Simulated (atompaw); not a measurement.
# Building the PAW (atompaw) potential for copper (PBE, scalar-relativistic).

The input file (atompaw 4.2.0.5):

```
Cu 29
GGA-PBE scalarrelativistic loggrid 1500 logderivrange -7 5 301
4 4 3 0 0 0
4 0 0
4 1 1
0 0 0
c
c
c
v
c
v
v
v
3
2.00 1.65 1.55 1.65
y
-0.1
n
n
y
-0.2
n
y
0.15
y
1.7
n
bloechl gaussian
bessel
PWSCFOUT
UPFDX 0.0125d0 UPFXMIN -7.d0 UPFZMESH 29.d0
END
```

Command:

```bash
atompaw < Cu.input > Cu.log
```

The program printed (summary file):

```
[... start of the log left out ...]
         rc =    2.0028797864402481
        irc =         1059
   rc_shape =    1.6524306692165767
    rc_vloc =    1.5584757250694041
    rc_core =    1.6524306692165767
   Vloc: truncated form - Vps(r)=A.sin(qr)/r for r<rc
   Projector type: Bloechl + Gram-Schmidt ortho.
   Gaussian compensation charge shape with gausstol =   1.0000E-04

 Number of basis functions     8
 No.   n  nodes  l      Energy         Cp coeff         Occ
  1    4    3    0   -0.4461524E+00 -0.1124976E+02  0.0000000E+00
  2  999    4    0   -0.1000000E+00  0.7246395E+01  0.0000000E+00
  3    3    1    1   -0.5460079E+01  0.1624867E+02  0.6000000E+01
  4    4    2    1   -0.1260486E+00  0.1720789E+02  0.1000000E+01
  5    3    0    2   -0.5257481E+00  0.1568850E+02  0.1000000E+02
  6  999    1    2   -0.2000000E+00  0.1775949E+02  0.0000000E+00
  7  999    0    3    0.1500000E+00  0.2165761E+01  0.0000000E+00
  8  999    1    3    0.1700000E+01  0.4890544E+02  0.0000000E+00

 Eigenvalues of overlap operator (in the basis of projectors):
    1       -2.09914061E-01
    2       -6.43606746E-02
    3        4.24150017E-03
    4        5.47850109E+00
    5        6.16054258E+00
    6        1.12545928E+01
    7        1.88805558E+01
    8        2.24843368E+01

The overlap operator has at least one negative eigenvalue!
It might be not positive definite...
Program is stopping.
This probably means that your projectors are too similar
or that your PAW basis is incomplete.
Advice: try to change your input parameters (f.i. : reference energies).
```

The run stopped because the overlap operator built from these waves and projectors is not positive definite.

The run took about 3.8 s on one core of a shared server CPU.
